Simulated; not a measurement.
An input meant for the cluster Li₅H₄⁺ (charge 1, singlet).

```yaml
crystal:
  periodic: [false, false, false]
  atoms:
    - {symbol: Li, position_ang: [0.862692, -2.292734, -0.253094]}
    - {symbol: Li, position_ang: [-1.006871, 2.238657, 0.198905]}
    - {symbol: Li, position_ang: [0.605226, 0.480980, -2.338012]}
    - {symbol: Li, position_ang: [0.215830, 0.080937, 0.081097]}
    - {symbol: Li, position_ang: [-0.750788, -0.535592, 2.283282]}
    - {symbol: H, position_ang: [-0.848105, 0.958433, 1.379541]}
    - {symbol: H, position_ang: [0.894690, -0.940933, -1.362003]}
    - {symbol: H, position_ang: [0.152246, -1.491941, 1.130273]}
    - {symbol: H, position_ang: [-0.124920, 1.502183, -1.119999]}
basis:
  gaussian: {orbitals: STO-3G, final_grid: {core_spheres: 1, valence_spheres: 1, degree: 3}}
total_charge: 1
magnetization: {spin_polarized: true, initial_magnetization: 0}
hamiltonian: {xc: {name: PBE}}
scf: {omitted_lower_state_checks: [starts]}
```

```sh
$ dft run in.yaml --threads 4 --pin off --events-out ev --progress --plain --max-ram 3916MiB
```

Output, abridged:

```
Functional definition: PBE
346 factors; integrals over basis functions are off by at most 1.2e-3 eV
mean field evaluation 1: about -1064.0661 eV, gradient 1.2e1 eV
mean field evaluation 2: about -1065.1173 eV, gradient 7.7e0 eV
mean field evaluation 4: about -1065.8207 eV, gradient 1.6e-1 eV
mean field evaluation 8: about -1054.0681 eV, gradient 1.7e-2 eV
mean field -1054.06810511 eV, -38.7362883898 hartree, gradient 7.8e-5 eV, S^2 0.000000; 0 other end points of the search recorded, 0 dependent functions left out
reference -1054.06813026 eV, -38.7362893142 hartree; 9, 9 occupied and 20, 20 virtual orbitals, 346 factors
Total energy: -1054.06813026 eV, -38.7362893142 hartree
Checks for a lower state left out: starts
```

What is wrong with this run?

The integration grid is far too coarse. The run converged. The result belongs to that input, not to the species as meant.

The run behind this (9 atoms in its input) took 0.2 s of wall time on 4 threads of Arm Neoverse V1. The host was shared with other jobs. The program was a development build.
